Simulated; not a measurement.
The same redistribution along the group B, Al, Ga.

Gas-phase electronic energies from the program, PBE0-D4/def2-TZVP geometries. CCSD(T)/CBS adds triple-zeta CCSD(T) − MP2 to the extrapolated MP2 energy (def2 sets, frozen cores). This one scheme is used for every species. Functionals use def2-TZVPP. For Ga, Ge, Se outer-core shells are correlated without core-valence functions, which leaves a few kJ/mol of doubt a bond. Scalar relativity is left out up to krypton. Each species was taken in one conformer, which may not be the lowest.

```tsv
reaction	PBE0-D4 (kJ/mol)	ωB97M-V (kJ/mol)	B97M-V (kJ/mol)
`FBF` + `C[Se][GeH3]` → `C[Se]BF` + `[F][GeH3]`	91	90	82
`[F][AlH][F]` + `C[Se][GeH3]` → `C[Se][AlH][F]` + `[F][GeH3]`	71	72	67
`[F][GaH][F]` + `C[Se][GeH3]` → `C[Se][GaH][F]` + `[F][GeH3]`	-17	-17	-21
```

Question: Give the CCSD(T)/CBS values in the same order. (Best estimate.)

Answer: The calculation gave: 91, 77, -17 kJ/mol.

Largest T1 diagnostic: 0.015, for `[F][GaH][F]`.

Wall times of runs on species here: PBE0-D4/def2-TZVP vibrational analysis (8 runs), 9 s to 2.2 min each. They ran on 2 to 4 threads of Arm Neoverse V1 or Arm Neoverse V2 (where recorded). Some shared hosts; development build.
